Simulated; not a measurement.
## One molecule, several partners

H₂O beside different partners, each pair relaxed from a docking trial to one local arrangement, named by its closest contact against the van der Waals radii; a more strongly bound one may exist. Pairs that react, share a proton or have a doubtful reference are left out. Counterpoise interaction energies from the frozen fragments; negative means bound. Gas-phase electronic energies, without zero-point energy, by CCSD(T) at an estimated basis limit (MP2 extrapolated from triple and quadruple zeta, plus CCSD(T) − MP2 in triple zeta); the program, def2-TZVPPD and QZVPPD, frozen cores, on PBE0-D4/def2-TZVP (TZVPD for anions) structures. Extrapolation: Hartree–Fock as exp(−7.88 √X), correlation as X^−2.97.

| partner | closest contact, atom of H₂O first (Å) | interaction energy (kcal/mol) |
| --- | --- | --- |
| Cl₂ | H···Cl 2.66 | -1.10 |
| GeH₄ | O···Ge 3.24 | -1.32 |
| Br⁻ | H···Br 2.33 | ? |
| C₂H₄O (SMILES CC=O) | H···O 1.92 | -5.82 |
| Br₂ | O···Br 2.69 | -3.33 |
| NH₄⁺ | O···H 1.59 | -21.28 |

(1) What is the interaction energy with Br⁻? (An estimate is asked for; the value comes from the calculation.)

No T1 diagnostic of these runs exceeds 0.015. The filled d shells of Br, Ge are correlated in sets not built for that, so values that involve them are less sure.

For scale, one of the runs: CCSD(T)/def2-TZVPPD, 256 basis functions, launched by `dft run in.yaml --threads 4 --pin off --events-out ev --progress --plain --max-ram 9574MiB`. Time: 35 s of wall clock on 4 CPU threads of an Intel Xeon 6975P-C; the host was shared. Peak host memory: 6.6 GiB.

Results:

(1) Computed: -13.40 kcal/mol. It counts from the two fragments frozen as in the pair.
